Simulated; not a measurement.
# What each rung costs, and what it gives

Saddle point of C3H10Cl2HfN2, closed shell (C₃H₁₀Cl₂HfN₂ ([CH3][NH][Hf]([Cl])([Cl])[N]([CH3])[CH3]) → C₂H₅Cl₂HfN ([CH3][N]1[CH2][Hf]1([Cl])[Cl]) + CH₅N ([CH3][NH2]) (still joined by a long Hf–N bond); bonds formed: Hf1–C6, N2–H7; bonds broken: C6–H7; bonds weakened to dative contacts: Hf1–N2), PBE0-D4/def2-TZVP structure:

```xyz
18
angstrom
Hf 0.3813 -1.2649 0.0979
N 1.3592 0.0015 -1.4067
C 0.6878 0.4431 -2.6197
N -0.6800 -0.2379 1.3863
C -1.6042 -0.0779 2.4659
C -0.0862 0.9176 0.7431
H 0.8587 0.6598 -0.4092
Cl 2.1729 -2.3412 1.2056
Cl -1.0858 -2.6985 -1.0840
H 2.3602 -0.0901 -1.5225
H -0.3468 0.7095 -2.3806
H 1.1622 1.3319 -3.0464
H 0.6506 -0.3368 -3.3856
H -1.9542 -1.0530 2.8115
H -2.4786 0.5100 2.1567
H -1.1391 0.4409 3.3144
H -0.8211 1.5810 0.2663
H 0.5629 1.5052 1.4071
```

Barriers are electronic and count from the start structure reached by relaxing down the imaginary mode.

Computed with an electronic-structure code (basis: as named in each row); correlated methods freeze the cores. Core potentials replace the inner electrons of the atoms past krypton. B3LYP uses VWN-RPA correlation. Extrapolation: Hartree–Fock as exp(−7.88 √X), correlation as X^−2.97.

Times are rough, for one single point on 4 threads of a shared host (AMD EPYC 7R13), with one NVIDIA H100 (or a share of it) where marked.

The estimate by CCSD(T) at an estimated basis limit (MP2 extrapolated from triple and quadruple zeta, plus CCSD(T) − MP2 in triple zeta) is 43.05 kcal/mol.

| method | basis | time (s) | barrier (kcal/mol) | method less estimate |
| --- | --- | --- | --- | --- |
| SPW92 | def2-SVP | 2 | 30.70 | -12.35 |
| PBE-D4 | def2-SVP | 3 | 37.52 | -5.53 |
| BHLYP-D4 | def2-TZVPP | 3 (H100) | 49.87 | 6.82 |
| B3LYP-D4 | def2-TZVPP | 3 (H100) | 45.98 | 2.93 |
| PBE0-D4 | def2-SVP | 4 | 40.22 | -2.83 |
| wB97X-V | def2-TZVPP | 5 (H100) | 44.23 | 1.18 |
| SPW92 | def2-TZVPP | 6 (H100) | 31.82 | -11.23 |
| r2SCAN-D4 | def2-TZVPP | 6 (H100) | 40.72 | -2.33 |
| PBE-QIDH | def2-TZVPP | 6 (H100) | 41.23 | -1.82 |
| CCSD(T) | def2-SVP | 6 (H100) | 44.85 | 1.80 |
| MP2 | def2-QZVPP | 6 (H100) | 40.29 | -2.76 |
| r2SCAN0-D4 | def2-TZVPP | 6 (H100) | 42.44 | -0.61 |
| BLYP-D4 | def2-TZVPP | 6 (H100) | 44.64 | 1.59 |
| B97M-V | def2-TZVPP | 6 (H100) | 44.55 | 1.50 |
| CAM-B3LYP-D4 | def2-TZVPP | 6 (H100) | 45.80 | 2.75 |
| wB97M-V | def2-TZVPP | 6 (H100) | 43.63 | 0.58 |
| RPA on PBE | def2-TZVPP | 6 (H100) | 43.09 | 0.04 |
| PBE-D4 | def2-TZVPP | 7 (H100) | 38.36 | -4.69 |
| B2PLYP | def2-TZVPP | 7 (H100) | 43.95 | 0.90 |
| PBE0-D4 | def2-TZVPP | 8 (H100) | 40.83 | -2.22 |
| wB97M-V | def2-SVP | 13 | 42.33 | -0.72 |
| CCSD(T) | def2-TZVPP | 23 (H100) | 43.17 | 0.12 |

All methods are single points on the PBE0-D4 structures.

No T1 diagnostic of these runs exceeds 0.015.

Labels in which every atom is bracketed show which atoms are joined, not bond orders.
